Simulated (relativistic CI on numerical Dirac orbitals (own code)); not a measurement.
The 48-electron sequence from Ra⁴⁰⁺ to Lr⁵⁵⁺

Computed by Dirac-Coulomb-Breit CI, orbitals from a KLI potential per configuration, QED by a radiative potential, unscaled Slater integrals (own radial code, finite nucleus).

Configurations in the expansion (outside the closed core [Kr] 4d10): 5s2, 4f2, 5s 4f, 5s 5p, 5p2, 4f 5p, 5s 5d. Levels of other configurations are missing.

Energies above each ion's lowest level, in eV. Levels are followed by their leading LS label, which can pass from one level to another where the coupling changes.

| Ion | 4f2 3H_4 | 4f2 3F_2 | 4f2 3H_5 | 4f2 1G_4 | 4f2 3F_3 | 4f2 3P_0 | 4f2 3H_6 |
| --- | --- | --- | --- | --- | --- | --- | --- |
| Ra⁴⁰⁺ | 0 | 4.211 | 10.725 | 12.98 | 13.312 | 15.46 | 17.394 |
| Ac⁴¹⁺ | 0 | 4.3287 | 11.534 | 13.832 | 14.179 | 15.857 | 18.482 |
| Th⁴²⁺ | 0 | 4.4463 | 12.386 | 14.726 | 15.088 | 16.255 | 19.608 |
| Pa⁴³⁺ | 0 | 4.564 | 13.282 | 15.665 | 16.042 | 16.652 | 20.771 |
| Cm⁴⁸⁺ | 0 | 5.1516 | 18.471 | 21.068 | 21.522 | 18.635 | 40.883 |
| Bk⁴⁹⁺ | 0 | 5.269 | 19.661 | 22.301 | 22.771 | 19.031 | 43.24 |
| Cf⁵⁰⁺ | 0 | 5.3865 | 20.905 | 23.588 | 24.074 | 19.427 | 45.709 |
| Es⁵¹⁺ | 0 | 5.5039 | 22.204 | 24.931 | 25.433 | 19.823 | 48.294 |
| Fm⁵²⁺ | 0 | 5.6213 | 23.561 | 26.331 | 26.85 | 20.218 | 50.997 |
| Md⁵³⁺ | 0 | 5.7387 | 24.977 | 27.791 | 28.327 | 20.614 | 53.821 |
| No⁵⁴⁺ | 0 | 5.8562 | 26.453 | 29.31 | 29.863 | 21.009 | 56.769 |
| Lr⁵⁵⁺ | 0 | 5.9737 | 27.992 | 30.892 | 31.463 | 21.405 | 59.844 |

The lowest level keeps the configuration 4f2 and J = 4 throughout.

Between Z = 100 and 103 the energy of 4f2 3F_2 follows a local power law Z^2.1. For orientation: electrostatic splittings inside a shell grow about linearly with the screened charge, excitations that change n as its square, and fine structure as its fourth power; written in Z itself the exponents are larger, since the screened charge grows faster in proportion.

Run times: 12 timed runs behind this needed 0.25 to 0.27 s of wall time each (median 0.26 s), on one thread (processor not recorded).
